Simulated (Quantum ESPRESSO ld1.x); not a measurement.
Task: The aim is the radon ion Rn2+ in [Hg] 6p4. This ld1.x (Quantum ESPRESSO 7.5) run was made with `OMP_NUM_THREADS=1 ld1.x < ld1.in > ld1.out`. Can the result be used? Name any fault.

```
 &input
    zed=86.0,
    iswitch=1,
    rel=2,
    dft='PBESOL',
    config='[Hg] 6p4',
    lsmall=.true.,
    tr2=1e-25,
    prefix='ld1',
    max_out_wfc=37,
    file_charge='ld1.rho',
 /
```

Output (excerpt):

```
     Program LD1 v.7.5 starts

     Message from routine scf:
     warning: convergence not achieved
     --------------------------- All-electron run ----------------------------

     dirac relativistic calculation

     atomic number is 86.00
     dft =PBESOL   lsd =0 sic =0 latt =0  beta=0.20 tr2=1.0E-25
     Exchange-correlation= PBESOL
                           (   1   4  10   8   0   0   0)
     mesh =2133 r(mesh) =  99.64887 a.u. xmin = -8.00 dx = 0.00800
     1 Ry =  13.60569312 eV, c = 137.03599908

     n l j   nl                  e(Ry)          e(Ha)          e(eV)
     Spin orbit split results
     1 0 0.5 1S 1( 2.00)     -7235.3744     -3617.6872    -98442.2842
     2 0 0.5 2S 1( 2.00)     -1317.3954      -658.6977    -17924.0771
     2 1 0.5 2P 1( 2.00)     -1267.3215      -633.6607    -17242.7873
     2 1 1.5 2P 1( 4.00)     -1065.1800      -532.5900    -14492.5129
     3 0 0.5 3S 1( 2.00)      -324.0855      -162.0428     -4409.4084
     3 1 0.5 3P 1( 2.00)      -301.4328      -150.7164     -4101.2020
     3 1 1.5 3P 1( 4.00)      -255.7153      -127.8577     -3479.1840
     4 0 0.5 4S 1( 2.00)       -78.3023       -39.1512     -1065.3572
     4 1 0.5 4P 1( 2.00)       -68.3339       -34.1670      -929.7303
     4 1 1.5 4P 1( 4.00)       -56.8349       -28.4174      -773.2779
     3 2 1.5 3D 1( 4.00)      -219.0503      -109.5251     -2980.3305
     3 2 2.5 3D 1( 6.00)      -209.4803      -104.7402     -2850.1252
     5 0 0.5 5S 1( 2.00)       -16.1795        -8.0897      -220.1327
     5 1 0.5 5P 1( 2.00)       -12.5673        -6.2837      -170.9874
     5 1 1.5 5P 1( 4.00)       -10.1558        -5.0779      -138.1768
     4 2 1.5 4D 1( 4.00)       -40.7360       -20.3680      -554.2417
     4 2 2.5 4D 1( 6.00)       -38.5945       -19.2973      -525.1053
     6 0 0.5 6S 1( 2.00)        -2.9458        -1.4729       -40.0799
     5 2 1.5 5D 1( 4.00)        -4.9891        -2.4945       -67.8797
     5 2 2.5 5D 1( 6.00)        -4.6623        -2.3312       -63.4341
     4 3 2.5 4F 1( 6.00)       -17.5726        -8.7863      -239.0876
     4 3 3.5 4F 1( 8.00)       -17.0550        -8.5275      -232.0456
     6 1 0.5 6P 1( 2.00)        -2.0510        -1.0255       -27.9056
     6 1 1.5 6P 1( 2.00)        -1.7292        -0.8646       -23.5276
     Averaged results
     1 0     1S 1( 2.00)     -7235.3744     -3617.6872    -98442.2842
     2 0     2S 1( 2.00)     -1317.3954      -658.6977    -17924.0771
     2 1     2P 1( 6.00)     -1132.5605      -566.2803    -15409.2710
     3 0     3S 1( 2.00)      -324.0855      -162.0428     -4409.4084
     3 1     3P 1( 6.00)      -270.9545      -135.4772     -3686.5234
     4 0     4S 1( 2.00)       -78.3023       -39.1512     -1065.3572
     4 1     4P 1( 6.00)       -60.6679       -30.3339      -825.4287
     3 2     3D 1(10.00)      -213.3083      -106.6542     -2902.2073
     5 0     5S 1( 2.00)       -16.1795        -8.0897      -220.1327
     5 1     5P 1( 6.00)       -10.9597        -5.4798      -149.1137
     4 2     4D 1(10.00)       -39.4511       -19.7256      -536.7599
     6 0     6S 1( 2.00)        -2.9458        -1.4729       -40.0799
     5 2     5D 1(10.00)        -4.7930        -2.3965       -65.2124
     4 3     4F 1(14.00)       -17.2769        -8.6384      -235.0636
     6 1     6P 1( 4.00)        -1.8365        -0.9183       -24.9869

     final scf error:  3.0E-18 reached in 201 iterations

     Etot =  -47228.304370 Ry,  -23614.152185 Ha, -642573.815974 eV

     Ekin =   56060.758674 Ry,   28030.379337 Ha,  762745.478755 eV
     Encl = -120322.904705 Ry,  -60161.452352 Ha,-1637076.517080 eV
     Eh   =   17869.121013 Ry,    8934.560506 Ha,  243121.776876 eV
     Exc  =    -835.279351 Ry,    -417.639676 Ha,  -11364.554525 eV
```

Result: Yes, it can be used (usable despite the warning). The line at issue: tr2=1e-25. The threshold lies below the rounding noise, so the cycle runs to its limit and warns, but the energy differs from the sound run by less than 1e-5 hartree. The sound input gives -23614.15 hartree.

Run times: of two timed runs behind this (1 unconverged or failed), the shorter lasted 0.8 s of wall time and the longer 1.6 s, on one thread (processor not recorded).
